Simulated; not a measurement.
Ideal-gas functions of `[OH][AlH]/[CH]=C/F` at 600 K and 1 bar, from a frequency run at PBE0-D4/def2-TZVP.

Molar mass 90.03 g/mol, point group Cs (symmetry number 1), electronic degeneracy 1, moments of inertia 45.62, 280.21, 325.83 u Å². Harmonic wavenumbers (cm⁻¹, unscaled): 96, 114, 181, 294, 356, 429, 503, 581, 685, 748, 850, 879, 995, 1106, 1189, 1364, 1665, 1939, 3162, 3194, 3969.

Use S(trans) = R[1.5 ln M + 2.5 ln T − 1.1517]; rotational temperatures θ = 24.2544 K / I; S(rot) = R[ln(√π/σ · √(T³/θAθBθC)) + 1.5]; for each mode x = 1.438777 ν̃/T, S = R[x/(eˣ − 1) − ln(1 − e⁻ˣ)] and H = RT x/(eˣ − 1); 1 cm⁻¹ = 0.0119627 kJ/mol; R = 8.31446 J/(mol·K).

Task: By hand: the entropy, in J/(mol·K).

Result: Translation 179.5. Rotation: θ = 0.5317, 0.0866, 0.0744 K, giving 120.6. Vibration, mode by mode: 20.54, 19.12, 15.32, 11.39, 9.88, 8.44, 7.24, 6.20, 5.06, 4.49, 3.70, 3.50, 2.81, 2.28, 1.95, 1.40, 0.78, 0.45, 0.04, 0.03, 0.01, in all 124.6. Electronic 0.0. Sum 424.7 J/(mol·K).

Task: By hand: H − E and G − E in kJ/mol, counted from the electronic energy.

Result: Zero-point energy ½ × 24299 × 0.0119627 = 145.3; thermal vibration 38.2; translation, rotation and pV give 4 RT = 20.0. H − E = 203.5 kJ/mol, and G − E = 203.5 − 600 × 424.7/1000 = -51.3 kJ/mol.

Vibration gives 29 % of the entropy, 39.7 J/(mol·K) of it from the modes under 150 cm⁻¹: soft modes count most, and the harmonic formula is weakest for them. The sum counts one conformer and one mirror image; others add a mixing term.

Wall times of runs on this molecule (9 atoms): PBE0-D4/def2-TZVP relaxation, 31 s; PBE0-D4/def2-TZVP vibrational analysis, 2.4 min. They ran on 2 threads of Arm Neoverse V2. The hosts were shared, and the program was a development build.
